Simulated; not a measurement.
The numbers below are computed, except where a source is named.
All-electron atom: Zr II in [Ar] 3d10 4s2 4p5 4d2 5s1 5p1 (not the ground configuration). Code: a radial shooting solver on a logarithmic mesh with Libxc functionals. Model: scalar-relativistic Kohn-Sham, PBEsol, spin-polarised, spherical densities, finite nucleus; open shells are filled with parallel spins first (spin-orbit coupling, left out, can overturn this in heavy ions); Fermi nuclear charge, rms radius 4.2694 fm.

Normalised radial functions P(r) = r R(r), r in bohr:

r         4s down    4d up  4d down
0.001449   0.0427   0.0000   0.0000
0.002249   0.0629   0.0000   0.0000
0.003464   0.0902   0.0000   0.0000
0.005379   0.1265   0.0001   0.0001
0.008352   0.1686   0.0002   0.0002
0.01287    0.2058   0.0007   0.0007
0.01998    0.2154   0.0025   0.0025
0.03102    0.1559   0.0079   0.0080
0.04778   -0.0068   0.0232   0.0234
0.07418   -0.2462   0.0628   0.0632
0.1143    -0.3622   0.1437   0.1446
0.1774    -0.0844   0.2675   0.2691
0.2755     0.4545   0.3543   0.3559
0.4243     0.4509   0.2467   0.2463
0.6589    -0.4154  -0.1360  -0.1404
1.015     -1.0541  -0.5903  -0.5944
1.576     -0.7134  -0.7655  -0.7641
2.447     -0.1749  -0.5446  -0.5436
3.769     -0.0136  -0.2208  -0.2204
5.852     -0.0002  -0.0375  -0.0380
9.086     0.0000  -0.0018  -0.0023

4s down: eigenvalue -65.762 eV, 3 radial nodes at r = 0.0471, 0.190, 0.550 bohr, <r> = 1.19 bohr, 90 % of the charge inside 1.74 bohr. 4d up: eigenvalue -15.116 eV, 1 radial node at r = 0.578 bohr, <r> = 1.91 bohr, 90 % of the charge inside 3.00 bohr. 4d down (empty): eigenvalue -12.270 eV, 1 radial node at r = 0.577 bohr, <r> = 1.91 bohr, 90 % of the charge inside 3.00 bohr.

The calculation behind this needed 0.19 s on one thread (processor not recorded).
